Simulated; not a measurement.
Question: Dipole-allowed excitations along the series with 78 electrons in [Xe] 4f14 5d10. Method: scalar-relativistic Kohn-Sham, LB94 model potential, spin-polarised, spherical densities, finite nucleus; Fermi nuclear charge, rms radius of each element as measured or else 0.836 A^(1/3) + 0.57 fm; computed with a radial shooting solver on a logarithmic mesh with Libxc functionals. Time-dependent linear response with the Hartree and adiabatic LDA kernel, continuum included through the Sternheimer equations, no spin-orbit coupling, so fine structure and intercombination lines are absent. Lines are the poles of the dipole polarisability below minus the highest occupied eigenvalue, found on a grid refined at the orbital gaps; the lowest seven at most are given, and weak or close lines can be missed. The first line takes the name of the lowest orbital gap if no other gap lies below it; otherwise a line is named after a gap within 0.6 % of it, if that gap stands alone.

| species | -e(HOMO) (eV) | lowest orbital gap (eV) | first line (eV) | f | strongest line (eV) | its f | static alpha (bohr^3) |
|---|---|---|---|---|---|---|---|
| Fr9+ | 183.02 | 5d-6p 63.283 | 64.602 (5d-6p) | 1.22 | 91.756 (unassigned) | 10.2 | 1.302 |
| Ra10+ | 209.58 | 5d-6p 71.722 | 73.082 (5d-6p) | 1.21 | 99.856 (unassigned) | 10.2 | 1.111 |

Estimate the first line of Rn8+, its oscillator strength and the static polarisability.

Answer: 56.472 eV (5d-6p), f = 1.22, alpha = 1.548 bohr^3.

Timing: 3 timed runs behind this took 22 to 27 s of wall time each, on one thread (processor not recorded).
